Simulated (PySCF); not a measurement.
Several orderings of computed values.

All species are isolated and taken at one optimised geometry, non-relativistic unless stated; the electronic structure was computed with PySCF and density fitting.

The conformers computed, where there is a choice (atom-mapped SMILES and torsion angles):
- `[F:1][C:2]([F:3])([F:4])[CH2:5][NH:6][SiH2:7][SiH3:8]`: F1–C2–C5–N6 -172°, C2–C5–N6–Si7 -83°, C5–N6–Si7–Si8 -172°
- `[CH2:1]=[CH:2][CH2:3][c:4]1[cH:5][c:6]1=[O:7]`: C1–C2–C3–C4 118°, C2–C3–C4–C5 -1°
- `[F:1][SiH2:2][NH:3][SiH2:4][CH2:5][CH:6]([F:7])[F:8]`: F1–Si2–N3–Si4 -16°, Si2–N3–Si4–C5 177°, N3–Si4–C5–C6 66°, Si4–C5–C6–F7 -64°
- `[CH3:1][CH2:2][O:3][Si:4]([NH2:5])([C:6]#[N:7])[C:8]#[N:9]`: C1–C2–O3–Si4 180°, C2–O3–Si4–N5 180°, H–N5–Si4–O3 -73°, H–N5–Si4–O3 72°
- `[CH2:1]=[CH:2][C:3]([F:4])([F:5])[SiH2:6][SiH2:7][NH2:8]`: C1–C2–C3–F4 -141°, C2–C3–Si6–Si7 -178°, C3–Si6–Si7–N8 -53°, H–N8–Si7–Si6 -175°, H–N8–Si7–Si6 43°
- `[CH3:1][SiH2:2][NH:3][SiH2:4][C:5]([F:6])([F:7])[F:8]`: C1–Si2–N3–Si4 -173°, Si2–N3–Si4–C5 8°, N3–Si4–C5–F6 65°

The conformers of `C[C@H]1N[SiH2][SiH2]C1(F)F` aren't listed.

(1) Rank by static isotropic polarisability, highest first (PBE0/def2-SVPD at GFN2-xTB geometries).
A. `F[SiH2]N[SiH2]CC(F)F`
B. `[C@H]1(C)N[SiH2][SiH2]C1(F)F`
C. `C=CCc1cc1=O`
D. `C[C@@H]1N[Si@H]([SiH3])C1(F)F`
E. `[SiH3][SiH2]NCC(F)(F)F`
F. `CCO[Si](N)(C#N)C#N`

(2) By how much do the two ends of that ranking differ?

(3) Rank by electronic spatial extent ⟨r²⟩ about the centre of nuclear charge, lowest first (PBE0/def2-SVPD at GFN2-xTB geometries).
A. `C=CCC1=CC1=O`
B. `FC(F)(F)CN[SiH2][SiH3]`
C. `C[C@@H]1N[Si@H]([SiH3])C1(F)F`
D. `CCO[Si](N)(C#N)C#N`
E. `F[SiH2]N[SiH2]CC(F)F`

(4) Rank by smallest rotational constant, highest first (GFN2-xTB).
A. `C=CCc1cc1=O`
B. `C[C@@H]1N[Si@H]([SiH3])C1(F)F`
C. `C[SiH2]N[SiH2]C(F)(F)F`
D. `CCO[Si](N)(C#N)C#N`
E. `C=CC(F)(F)[SiH2][SiH2]N`

(5) Rank by lowest singlet excitation, lowest first (TDDFT PBE0/def2-SVPD at GFN2-xTB geometries).
A. `C[C@H]1N[SiH2][SiH2]C1(F)F`
B. `C=CCc1cc1=O`
C. `F[SiH2]N[SiH2]CC(F)F`
D. `[SiH3][SiH2]NCC(F)(F)F`
E. `CCO[Si](N)(C#N)C#N`
F. `C[C@@H]1N[Si@H]([SiH3])C1(F)F`

(6) Give the two extremes of that set as wavelengths.

(7) Rank by HOMO–LUMO gap, highest first (PBE0/def2-SVPD at GFN2-xTB geometries).
A. `C=CCC1=CC1=O`
B. `O([Si](N)(C#N)C#N)CC`
C. `FC(F)(F)CN[SiH2][SiH3]`
D. `F[SiH2]N[SiH2]CC(F)F`
E. `C[C@H]1N[SiH2][SiH2]C1(F)F`

(8) Rank by lowest triplet excitation (Tamm–Dancoff), lowest first (TDA PBE0/def2-SVPD at GFN2-xTB geometries).
A. `F[SiH2]N[SiH2]CC(F)F`
B. `N1[Si@@H](C(F)(F)[C@@H]1C)[SiH3]`
C. `FC(F)(F)CN[SiH2][SiH3]`
D. `C[C@H]1N[SiH2][SiH2]C1(F)F`
E. `C=CCc1cc1=O`
F. `C([Si](OCC)(N)C#N)#N`

(9) Give the two extremes of that set in kJ/mol.

Results:

(1) D (99.9 au), B (96.6 au), E (91.8 au), F (87.6 au), A (83.3 au), C (71.1 au).

(2) By 28.8 au, between `C[C@@H]1N[Si@H]([SiH3])C1(F)F` and `C=CCc1cc1=O`.

(3) A (964 bohr²), C (1455 bohr²), D (1597 bohr²), B (1986 bohr²), E (2029 bohr²).

(4) A (1.182 GHz), B (0.911 GHz), D (0.818 GHz), E (0.745 GHz), C (0.686 GHz).

(5) B (4.31 eV), F (4.63 eV), A (5.40 eV), D (5.70 eV), E (6.15 eV), C (6.37 eV).

(6) `C=CCc1cc1=O`: 288 nm; `F[SiH2]N[SiH2]CC(F)F`: 195 nm.

(7) D (7.79 eV), B (7.45 eV), C (7.03 eV), E (6.69 eV), A (5.92 eV).

(8) E (3.88 eV), B (4.27 eV), D (5.13 eV), C (5.39 eV), F (5.79 eV), A (6.12 eV).

(9) `C=CCc1cc1=O`: 374 kJ/mol; `F[SiH2]N[SiH2]CC(F)F`: 591 kJ/mol.

Timing: 8 timed runs behind this (inputs of 13 to 17 atoms) took 26 s to 2.1 min of wall time each (median 1.8 min), on one thread of various Arm Neoverse and Intel Xeon processors. The hosts were shared, so the times are rough.
